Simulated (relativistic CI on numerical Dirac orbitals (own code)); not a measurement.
**Energy levels of Db²¹⁺**

These numbers are calculated, not measured: Dirac-Coulomb-Breit CI, separate exchange-only KLI orbitals for each configuration, model QED (radiative potential, 1s self-energy scaled to tabulated hydrogen-like ionisation energies), unscaled Slater integrals (own radial code, finite nucleus).

Configurations in the expansion (outside the closed core [Xe] 4f14 5d10): 5f4 6s2, 5f6, 5f5 6s, 5f4 6s 6p, 5f3 6s2 6p, 5f5 6p, 5f3 6s 6p2, 5f3 6s2 5g, 5f3 6s2 6d, 5f2 6s2 6p 6d, 5f3 6s2 7s, 5f3 6s2 7d, 5f3 6s2 8s, 5f2 6s2 6p2, 5f2 6s 6p3, 5f 6s2 6p3, 5f 6s2 5g 6p2, 5f 6s2 6p2 6d, 5f 6s2 6p2 7s. Double excitations out of closed p, d and f shells are left out; levels of such configurations are missing from the list, as are those of other unlisted configurations, and high levels can miss mixing partners.

The lowest level is 5f4 6s2 5I_4, with 58 % of that term; Hund's rules for 5f4 6s2 give 5I with J = 4, in agreement.

```
No.  Configuration  Term  J  E (cm⁻¹)   %  Next component (%)  Landé g
  1        5f4 6s2    5I  4       0.0  58               31 3H    0.710
  2        5f4 6s2    3F  2   19629.4  33               19 3D    0.874
  3        5f4 6s2    5I  5   25435.2  80               17 3H    0.927
  4        5f4 6s2    5I  4   39447.9  25               25 3G    0.984
  5        5f4 6s2    5I  6   39762.8  58               28 3K    1.008
  6        5f4 6s2    5F  1   40854.3  67               28 3D    0.201
  7        5f4 6s2    3K  7   46203.0  37               26 5I    1.028
  8        5f4 6s2    5F  3   46555.9  41               32 3G    1.050
  9        5f4 6s2    5G  2   48271.0  45               17 5F    0.709
 10        5f4 6s2    5G  3   50080.2  48               21 3F    0.993
 11        5f4 6s2    3K  8   50178.8  28               24 3M    1.037
 12        5f4 6s2    5S  2   53741.2  34               31 3P    1.466
 13        5f4 6s2    3P  0   58151.9  51               41 5D         
 14        5f4 6s2    3G  5   60138.9  29               16 3I    1.118
 15        5f4 6s2    3K  6   65134.6  52               35 5I    0.954
 16        5f4 6s2    5F  4   67533.7  43               16 3F    1.198
 17        5f4 6s2    5I  7   71272.8  51               43 3L    1.037
 18        5f4 6s2    5I  8   76153.7  41               39 3M    1.076
 19        5f4 6s2    5G  4   79196.0  42               27 3H    1.006
 20        5f4 6s2    5D  1   79861.0  71               28 3P    1.496
 21        5f4 6s2    3F  4   80203.2  25               17 3H    1.137
 22        5f4 6s2    5F  2   80586.5  45               28 1D    1.068
 23        5f4 6s2    3G  3   81925.2  45               25 5G    0.935
 24        5f4 6s2    5G  5   83176.2  33               18 3G    1.146
 25        5f4 6s2    5F  5   84196.7  37               33 3I    1.112
 26        5f4 6s2    3F  2   84450.4  29               28 5S    1.237
 27        5f4 6s2    3P  1   85735.0  61               21 5F    1.020
 28        5f4 6s2    3H  6   87094.6  36               31 5G    1.148
 29        5f4 6s2    5D  3   87139.8  29               25 3F    1.241
 30        5f4 6s2    3M  9   90787.8  69               31 3L    1.040
```

Energies count from the lowest computed level.

The mean weight of the leading LS term, summed over parents, in these 30 levels is 45 %, and that of the leading jj configuration (from the same eigenvectors) 81 %, so jj coupling describes them better and the LS labels are nominal.

At this charge transitions that keep the count of f electrons are usually good to a few per cent. Terms inside the open d or f shell come out 10 to 20 % too wide with unscaled integrals. Levels that differ in their count of f electrons can be misplaced by several ten thousand cm⁻¹, since the correlation energy of f electrons is missing or only estimated; rates across such gaps can be off by orders of magnitude.

LS names give the leading component of a level, which can be under half, so a name can repeat, a term be missing and a line seem to break the LS rules.

The calculation behind this took 9.8 s of wall time on one thread of Arm Neoverse V2. The host was shared, so the time is rough.
